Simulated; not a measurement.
Computed with an electronic-structure code on PBE0-D4/def2-TZVP structures; ΔE is electronic, products minus reactants. CCSD(T)/CBS adds triple-zeta CCSD(T) − MP2 to the extrapolated MP2 energy (def2 sets, frozen cores). This one scheme is used for every species. DFT in def2-TZVPP. Each species was taken in one conformer, which may not be the lowest.

Reaction (cleavage of the Si–B bond): `OB[SiH2][AlH2]` + CH₃NH₂ → `CN[SiH2][AlH2]` + `BO`

```json
{"species": "`OB[SiH2][AlH2]`", "PBE0-D4 energy (Eh)": "-635.31772"}
{"species": "CH₃NH₂", "PBE0-D4 energy (Eh)": "-95.78170"}
{"species": "`CN[SiH2][AlH2]`", "PBE0-D4 energy (Eh)": "-629.28289"}
{"species": "`BO`", "PBE0-D4 energy (Eh)": "-101.82921"}
```

Q: Work out ΔE.

A: ΔE = (-629.28289) + (-101.82921) − (-635.31772) − (-95.78170) = -0.01268 Eh = -8.0 kcal/mol. CCSD(T)/CBS gives -10.5 kcal/mol.

Largest T1 diagnostic among the species: 0.015.

The D4 term adds −1.0 kcal/mol with B3LYP and −0.6 kcal/mol with PBE0; it sums over pairs of atoms, weighted by their polarisabilities, and B3LYP, whose exchange is more repulsive, gets the larger term. From PBE to PBE0 (25 % exact exchange), in def2-TZVPP and without D4, ΔE moves by −1.3 kcal/mol. In def2-TZVPP, CCSD(T) changes the Hartree–Fock value by +3.4 kcal/mol (the triples alone add +0.4 kcal/mol) and MP2 changes it by +1.6 kcal/mol.

B3LYP here is the variant with VWN-RPA as its local correlation; programs differ in this.

Wall times of runs on species here (5 to 12 atoms): PBE0-D4/def2-TZVPP single point (4 runs), 0.65 to 2.8 s each on 2 to 4 threads; PBE0-D4/def2-TZVP vibrational analysis (3 runs), 13 to 63 s each on 2 threads. They ran on AMD EPYC 9B45 or Arm Neoverse V1 (where recorded). Some hosts were shared, and the program was a development build.
